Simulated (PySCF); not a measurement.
C4H3O (SMILES [c]1ccoc1), doublet (typed; the unrestricted solution is spin-contaminated), at a GFN2-xTB geometry.

The PySCF input:
```python
from pyscf import gto, scf, ci

mol = gto.Mole()
mol.atom = '''
    O     0.003210    0.037124    1.100777
    C    -0.004705    1.132784    0.306132
    C     0.006077   -1.038904    0.290733
    C    -0.006685    0.732466   -0.983357
    C     0.000199   -0.672687   -1.022982
    H    -0.008057    2.094604    0.774367
    H     0.012330   -2.003975    0.757835
    H     0.000727   -1.309578   -1.881567
'''
mol.basis = '6-31g'
mol.charge = 0
mol.spin = 1
mol.verbose = 5
mol.build()

mf = scf.UHF(mol)
mf.kernel()

myci = ci.CISD(mf)
myci.kernel()
print('E(CISD) = %.10f' % myci.e_tot)
mf.analyze()
```

Problem. What does this run give for the total energy, SCF-reference dipole moment, SCF-reference HOMO energy?

Solution. 
| Quantity | Value |
|---|---|
| total energy | -228.2687 Eh |
| SCF-reference dipole moment | 1.03 D |
| SCF-reference HOMO energy | -9.39 eV |

These values belong to the state on which the SCF converged, which isn't shown to be the lowest.
